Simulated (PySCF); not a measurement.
Shieldings and the share of exact exchange

Molecule: `Br[SiH]1CCC1`, C₃H₇BrSi.

Geometry:
```json
{"atom": "Br1", "x (Å)": "2.681", "y (Å)": "0.539", "z (Å)": "-1.007"}
{"atom": "Si2", "x (Å)": "0.775", "y (Å)": "0.207", "z (Å)": "0.105"}
{"atom": "C3", "x (Å)": "-0.780", "y (Å)": "1.093", "z (Å)": "-0.481"}
{"atom": "C4", "x (Å)": "-1.502", "y (Å)": "-0.266", "z (Å)": "-0.259"}
{"atom": "C5", "x (Å)": "-0.312", "y (Å)": "-1.264", "z (Å)": "-0.348"}
{"atom": "H6", "x (Å)": "1.090", "y (Å)": "0.342", "z (Å)": "1.557"}
{"atom": "H7", "x (Å)": "-1.184", "y (Å)": "1.968", "z (Å)": "0.046"}
{"atom": "H8", "x (Å)": "-0.701", "y (Å)": "1.331", "z (Å)": "-1.553"}
{"atom": "H9", "x (Å)": "-2.317", "y (Å)": "-0.468", "z (Å)": "-0.974"}
{"atom": "H10", "x (Å)": "-1.947", "y (Å)": "-0.298", "z (Å)": "0.748"}
{"atom": "H11", "x (Å)": "-0.132", "y (Å)": "-1.583", "z (Å)": "-1.387"}
{"atom": "H12", "x (Å)": "-0.361", "y (Å)": "-2.156", "z (Å)": "0.291"}
```

GIAO shieldings (ppm, equivalent atoms averaged) in PySCF 2.14 on the PBE0-D3(BJ)/def2-SVP geometry, basis pcSseg-1, gas phase, non-relativistic:

```csv
functional,exact exchange (%),σ(Br1),σ(Si2),σ(C3/C5)
BLYP,0,2461.8,304.0,148.2
BP86,0,2483.7,313.9,153.6
PBE,0,2483.3,315.6,154.2
PBE0,25,2558.7,333.2,160.7
mPW1PW91,25,2559.5,331.6,159.8
BHandHLYP,50,2601.7,340.4,161.2
HF,100,2716.4,380.2,172.1
```

(1) Fit each shielding as a line in the percentage of exact exchange.

(2) What does the line predict for B3LYP (20 %), and what does the run give?

Results:

(1) σ(Br1) = 2483.7 + 2.40 x (rms 12.0 ppm); σ(Si2) = 312.1 + 0.67 x (rms 4.4 ppm); σ(C3/C5) = 152.9 + 0.20 x (rms 2.4 ppm). The functionals also differ in their semilocal parts, which the line can't hold; Hartree–Fock has no correlation at all.

(2) σ(Br1): 2531.7 predicted, 2523.8 computed; σ(Si2): 325.5 predicted, 318.5 computed; σ(C3/C5): 156.9 predicted, 154.1 computed ppm.

Time and hardware: 8 timed runs behind this (inputs of 12 atoms) took 7.6 to 18 s of wall time each (median 14 s), on one thread of Arm Neoverse V2. Among them: HF/pcSseg-1 NMR shielding, 7.6 s; BHandHLYP/pcSseg-1 NMR shielding, 13 s; mPW1PW91/pcSseg-1 NMR shielding, 14 s; B3LYP/pcSseg-1 NMR shielding, 14 s; PBE/pcSseg-1 NMR shielding, 17 s; BLYP/pcSseg-1 NMR shielding, 18 s. This isn't a like-for-like benchmark. The hosts were shared, so the times are rough.
